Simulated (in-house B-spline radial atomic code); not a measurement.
## Fr: [Rn] 7s1

Level of theory: Dirac-Kohn-Sham LDA VWN5, spherical fractional occupations, Fermi nucleus of rms radius 5.6951 fm; calculated with an all-electron radial atomic-structure program (B-spline basis).

Z_r = [3n² - l(l+1)]/(2<r>); Z_e = n√(-2ε); the last column is Slater's effective charge. Values are occupation-weighted means over j. An effective charge above Z reflects the relativistic contraction of the inner shells.

```csv
shell,electrons,ε (eV),<r> (bohr),Z_r,Z_e,Slater
1s,2,-101020,0.01481,101.25,86.17,86.70
2s,2,-18466,0.06152,97.52,73.68,82.85
2p,6,-15854,0.05649,88.50,68.27,82.85
3s,2,-4553.8,0.16,84.38,54.88,75.75
3p,6,-3804.3,0.1622,77.06,50.16,75.75
3d,10,-2994.3,0.1484,70.74,44.51,65.85
4s,2,-1100.5,0.3503,68.51,35.97,59.25
4p,6,-851.44,0.3734,61.59,31.64,59.25
4d,10,-553.16,0.3918,53.60,25.50,47.85
4f,14,-243.24,0.3978,45.25,16.91,36.45
5s,2,-220.65,0.7503,49.98,20.14,29.35
5p,6,-145.82,0.8442,43.24,16.37,29.35
5d,10,-57.334,1.037,33.27,10.26,15.85
6s,2,-28.46,1.763,30.62,8.68,9.25
6p,6,-12.675,2.255,23.51,5.79,9.25
7s,1,-2.3322,5.397,13.62,2.90,2.20
```

The least bound orbital is 7s1/2 at -2.332 eV, and it is also the most diffuse (<r> = 5.397 bohr).

Spin-orbit splittings of the orbital energies (j = l + 1/2 above j = l - 1/2 when positive): 2p 2906 eV, 3p 659.2 eV, 3d 137.5 eV, 4p 167 eV, 4d 31.09 eV, 4f 7.624 eV, 5p 36.05 eV, 5d 4.992 eV, 6p 4.621 eV.

For the 1s electron the small component carries 11.2 % of the norm, the zero-frequency Breit interaction raises the level by 420.3 eV, self-energy by 279.9 eV, and vacuum polarisation lowers it by 64.45 eV.

Cost: the calculation behind this took 4.8 s on one thread (processor not recorded).
